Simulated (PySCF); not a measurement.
boron nitride flake of 7 rings (coronene shape) `B1NB2NBN3BNB4NBN5BNB6NBN1B1N2B3N4B5N61` (charge 0, multiplicity 1), PBE-D3(BJ)/def2-SVP // PBE0-D3(BJ)/def2-SVP (PySCF). The calculation was stopped at its time limit during its last step, the vertical anion (charge -1, one unpaired electron) at the neutral flake's geometry. The output below is the anion's, and its SCF had not converged.

```python
import json, numpy as np
from pyscf import gto, dft
from fastk import lowrank_exchange
atoms = """
B     -3.754768     0.721173     0.001929
N     -3.723571    -0.697276     0.001795
B     -2.499507    -1.445071     0.001047
N     -2.462210    -2.878989     0.000824
B     -1.248514    -3.613790    -0.000123
N      0.001734    -2.897442    -0.000845
B      1.252835    -3.612297    -0.001928
N      2.465654    -2.876048    -0.002355
B      2.501238    -1.442087    -0.001717
N      3.724410    -0.692834    -0.001883
B      3.753919     0.725650    -0.001316
N      2.508419     1.450212    -0.000582
B      2.501951     2.891122    -0.000102
N      1.257931     3.573325     0.000426
B     -0.001716     2.887161     0.000661
N     -1.262180     3.571823     0.001194
B     -2.505387     2.888138     0.001477
N     -2.510135     1.447222     0.001394
B     -1.252116     0.721914     0.000735
N     -1.248522    -0.721825     0.000450
B      0.000866    -1.445314    -0.000413
N      1.249391    -0.720336    -0.000841
B      1.251265     0.723406    -0.000364
N     -0.000854     1.442158     0.000328
H     -4.811089     1.308924     0.002468
H     -4.607323    -1.189491     0.002171
H     -3.329740    -3.399263     0.001293
H     -1.266244    -4.822491    -0.000390
H      1.272007    -4.820975    -0.002456
H      3.333801    -3.395292    -0.003085
H      4.608744    -1.184003    -0.002391
H      4.809537     1.314663    -0.001353
H      3.539119     3.512052    -0.000227
H      1.273533     4.584785     0.000706
H     -1.278984     4.583263     0.001341
H     -3.543293     3.507832     0.002032
"""
def scf(charge, spin, dm0=None):
    mol = gto.M(atom=atoms, basis='def2-svp', ecp={}, charge=charge, spin=spin, verbose=4, max_memory=15120)
    mf = dft.KS(mol, xc='pbe').density_fit(auxbasis="def2-universal-jkfit")
    mf.disp = 'd3bj'
    mf.grids.level = 3
    mf.conv_tol = 1e-8
    mf.max_cycle = 60
    mf.kernel(dm0)
    if not mf.converged:
        mf = mf.newton().run(mf.mo_coeff, mf.mo_occ).undo_soscf()
    return mf
mf = scf(0, 0)
lowrank_exchange(mf)  # same exchange matrices as the stock routine, built faster for response steps
e, occ = np.ravel(mf.mo_energy), np.ravel(mf.mo_occ)
ev = 27.211386245988
occupied, empty = np.sort(e[occ > 0]) * ev, np.sort(e[occ == 0]) * ev
print("highest occupied levels (eV):", np.round(occupied[-6:], 3))
print("lowest empty levels (eV):", np.round(empty[:6], 3))
res = dict(converged=bool(mf.converged), energy=mf.e_tot, dispersion=float(mf.get_dispersion()) if mf.do_disp() else 0.0, nlc=bool(mf.do_nlc()), nao=mf.mol.nao, cycles=mf.cycles,
           occupied=occupied[-8:].tolist(), empty=empty[:8].tolist(), dipole=mf.dip_moment().tolist(), s2=float(mf.spin_square()[0]),
           mulliken=mf.mulliken_pop(verbose=3)[1].tolist(), meta_lowdin=mf.mulliken_meta(verbose=3)[1].tolist())
mf.grids = dft.gen_grid.Grids(mf.mol).set(level=1).build()  # coarser grid for the response steps
res["stable_to_uks"] = bool(mf.stability(internal=False, external=True, return_status=True)[3])
for singlet, n in ((True, 6), (False, 3)):
    td = mf.TDA(); td.singlet = singlet; td.nstates = n; td.conv_tol = 1e-4; td.kernel(); td.analyze(verbose=3)
    res["singlets" if singlet else "triplets"] = dict(e=(td.e * ev).tolist(), converged=np.ravel(td.converged).tolist(), f=td.oscillator_strength().tolist() if singlet else None)
dm = mf.make_rdm1()
res["vertical"] = []
for charge, spin in [(1, 1), (-1, 1)]:
    ion = scf(charge, spin, np.array([dm / 2, dm / 2]) if dm.ndim == 2 else dm.sum(0))
    res["vertical"].append(dict(charge=charge, spin=spin, energy=ion.e_tot, converged=bool(ion.converged), s2=float(ion.spin_square()[0]), homo=float(np.ravel(ion.mo_energy)[np.ravel(ion.mo_occ) > 0].max() * ev)))
json.dump(res, open("result.json", "w"))
```

The last lines of the output:

```
  HOMO = 0.0907951235751  LUMO = 0.104094253679  gap/eV = 0.36189
cycle= 59 E= -961.779318312897  delta_E= -0.000836  |g|= 0.0831  |ddm|= 0.593
  alpha nocc = 79  HOMO = 0.0905810654660725  LUMO = 0.104828823294697
  beta  nocc = 78  HOMO = -0.0908383510927037  LUMO = 0.103678184919515
  HOMO = 0.0905810654661  LUMO = 0.10367818492  gap/eV = 0.35639
cycle= 60 E= -961.778767452303  delta_E= 0.000551  |g|= 0.0861  |ddm|= 1.32
SCF not converged.
SCF energy = -961.778767452303 after 60 cycles  <S^2> = 0.75375231  2S+1 = 2.0037488

******** <class 'pyscf.soscf.newton_ah.SecondOrderDFUKS'> ********
method = SecondOrderDFUKS
initial guess = minao
damping factor = 0
level_shift factor = 0
DIIS = <class 'pyscf.scf.diis.CDIIS'>
diis_start_cycle = 1
diis_space = 8
diis_damp = 0
SCF conv_tol = 1e-08
SCF conv_tol_grad = None
SCF max_cycles = 60
direct_scf = False
number electrons alpha = 79  beta = 78
XC library pyscf.dft.libxc version 7.1.2
    S. Lehtola, C. Steigemann, M. J. T. Oliveira, and M. A. L. Marques,  SoftwareX 7, 1–5 (2018)
XC functionals = pbe
    J. P. Perdew, K. Burke, and M. Ernzerhof,  Phys. Rev. Lett. 77, 3865 (1996)
    J. P. Perdew, K. Burke, and M. Ernzerhof,  Phys. Rev. Lett. 78, 1396 (1997)
    J. P. Perdew, K. Burke, and M. Ernzerhof,  Phys. Rev. Lett. 77, 3865 (1996)
    J. P. Perdew, K. Burke, and M. Ernzerhof,  Phys. Rev. Lett. 78, 1396 (1997)
radial grids:
    Treutler-Ahlrichs [JCP 102, 346 (1995); DOI:10.1063/1.469408] (M4) radial grids

becke partition: Becke, JCP 88, 2547 (1988); DOI:10.1063/1.454033
grids dens level: 3
symmetrized grids: False
small_rho_cutoff = 0
******** <class 'pyscf.df.df_jk.DFUKS'> Newton solver flags ********
SCF tol = 1e-08
conv_tol_grad = None
max. SCF cycles = 60
direct_scf = False
max_cycle_inner = 12
max_stepsize = 0.05
ah_start_tol = 1e+09
ah_level_shift = 0
ah_conv_tol = 1e-12
ah_lindep = 1e-14
ah_start_cycle = 1
ah_max_cycle = 40
ah_grad_trust_region = 2.5
kf_interval = 4
kf_trust_region = 5
canonicalization = True
Set conv_tol_grad to 0.0001
  alpha nocc = 79  HOMO = 0.0580966622095333  LUMO = 0.0857270944719336
  beta  nocc = 78  HOMO = -0.0653413110471176  LUMO = 0.0620297911573134
  HOMO = 0.0580966622095  LUMO = 0.0620297911573  gap/eV = 0.10703
Initial guess E= -961.778767452304  |g|= 0.0860587
macro= 0  E= -961.785352313588  delta_E= -0.00658486  |g|= 0.0409152  3 KF 12 JK
macro= 1  E= -961.786733424523  delta_E= -0.00138111  |g|= 0.00634906  3 KF 13 JK
```
